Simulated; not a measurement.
Consider the formal exchange of groups at the Si–C bond: `F[CH]([SiH3])[ZnH]` + `NBCF` → `NB([SiH3])CF` + `F[CH2][ZnH]`.

Isolated molecules relaxed with PBE0-D4/def2-TZVP; ΔE leaves out vibrations. CCSD(T)/CBS is the MP2 limit (def2-TZVPP, def2-QZVPP) plus CCSD(T) − MP2 in def2-TZVPP, frozen cores. Functionals use def2-TZVPP. B3LYP here is the variant with VWN-RPA as its local correlation; programs differ in this. Scalar relativity is left out up to krypton. One conformer a species, not always the lowest.

```csv
level,ΔE (kcal/mol),difference from CCSD(T)/CBS
PBE-D4,0.6,-1.7
PBE0-D4,0.9,-1.4
B3LYP-D4,2.2,-0.1
ωB97X-V,2.0,-0.3
B3LYP,2.2,-0.1
HF/def2-TZVPP,3.5,1.2
MP2/def2-TZVPP,2.9,0.6
HF/def2-QZVPP,3.6,1.3
HF/CBS(def2),3.6,1.3
MP2/CBS(def2),3.2,0.9
CCSD(T)/CBS,2.3,0
```

Largest T1 diagnostic among the species: 0.015.

Wall times of runs on species here: CCSD(T)/def2-TZVPP single point (2 runs), 70 s to 2.8 min each. They ran on 2 to 4 threads of Arm Neoverse V1 or Arm Neoverse V2. Shared hosts; development build.
